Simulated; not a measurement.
The numbers below are computed, except where a source is named.
Rg, configuration [Rn] 5f14 6d10 7s1 (a chosen configuration; the ground configuration is not known). Code: a radial shooting solver on a logarithmic mesh with Libxc functionals. Model: scalar-relativistic Kohn-Sham, HCTH/407, spin-unpolarised, spherical densities, point nucleus.

Normalised radial functions P(r) = r R(r), r in bohr:

```
   r/bohr * 5f, o 7s (the largest magnitude, 1.3, reaches the edge; | marks zero, & curves that meet)
 0.002146                             *o
  0.00344                             *o
 0.005471                             *o
 0.008772                             &
  0.01395                            o*
  0.02237                           o *
  0.03557                            o|*
  0.05703                             | o*
   0.0907                             | o     *
   0.1454                           o |              *
   0.2313                           o |          *
   0.3708                  *          |    o
   0.5897  *                       o  |
   0.9453          *             o    |
    1.503                       *     |         o
     2.41                            *|              o
    3.834                             *      o
    6.146                             * o
```

5f: eigenvalue -64.381 eV, 1 radial node at r = 0.305 bohr, <r> = 0.727 bohr, 90 % of the charge inside 1.10 bohr. 7s: eigenvalue -8.520 eV, 6 radial nodes at r = 0.0102, 0.0451, 0.118, 0.254, 0.517, 1.12 bohr, <r> = 2.55 bohr, 90 % of the charge inside 3.81 bohr.

Timing: the calculation behind this took 0.28 s on one thread (processor not recorded).
